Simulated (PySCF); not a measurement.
Spectrum to structure. Method: TDDFT B3LYP/def2-SVPD, vertical, gas phase, core orbitals frozen in the response in PySCF. Geometries: PBE0-D3(BJ)/def2-SVP, one conformer each.

| state | E (eV) | f | main configurations (H = HOMO, L = LUMO) |
| --- | --- | --- | --- |
| S1 | 5.32 | 0.0010 | H→L+1 (97%) |
| S2 | 5.62 | 0.108 | H→L (95%) |
| S3 | 6.13 | 0.0058 | H→L+2 (98%) |
| S4 | 6.24 | 0.0028 | H-1→L+1 (60%), H→L+3 (35%) |
| S5 | 6.61 | 0.0018 | H→L+3 (63%), H-1→L+1 (36%) |
| S6 | 6.71 | 0.017 | H-1→L (72%), H-2→L (24%) |
| S7 | 6.86 | 0.010 | H-2→L (69%), H-1→L (22%) |
| S8 | 6.94 | 0.059 | H→L+4 (97%) |
| S9 | 7.04 | 0.057 | H→L+5 (64%), H-1→L+2 (30%) |
| S10 | 7.07 | 0.0000 | H→L+6 (92%) |

Triplets computed (Tamm–Dancoff): 4.80, 4.98, 5.59, 5.80 eV.

**Question.** Which structure fits?
A. `BC#CC=C`
B. `C#C[C@@H]1CCSC1`
C. `FB1SCCS1`

**Answer.** C. Its S1, at 5.32 eV, is the highest among the candidates; the nearest of the others has S1 at 5.02 eV. S1 is HOMO→LUMO+1 (97%). Löwdin shares by element: HOMO sulfur 74%, boron 9%, carbon 6% or more; LUMO (one of a set within 0.03 eV) sulfur 42%, boron 38%, fluorine 13%. At the same level the other candidates give, for their lowest levels:
- `BC#CC=C`: 3.32 eV (f 0.000); 4.48 eV (f 0.369); 5.72 eV (f 0.002); 5.97 eV (f 0.000); 6.11 eV (f 0.038); T1 2.80 eV; HOMO -7.42, LUMO -2.77 eV
- `C#C[C@@H]1CCSC1`: 5.02 eV (f 0.000); 5.49 eV (f 0.008); 6.01 eV (f 0.016); 6.12 eV (f 0.022); 6.20 eV (f 0.004); T1 4.62 eV; HOMO -6.16, LUMO 0.05 eV

Timing: 3 timed runs behind this (TDDFT B3LYP/def2-SVPD; inputs of 10 to 15 atoms) needed 55 to 68 s of wall time each, on one thread (processor not recorded).
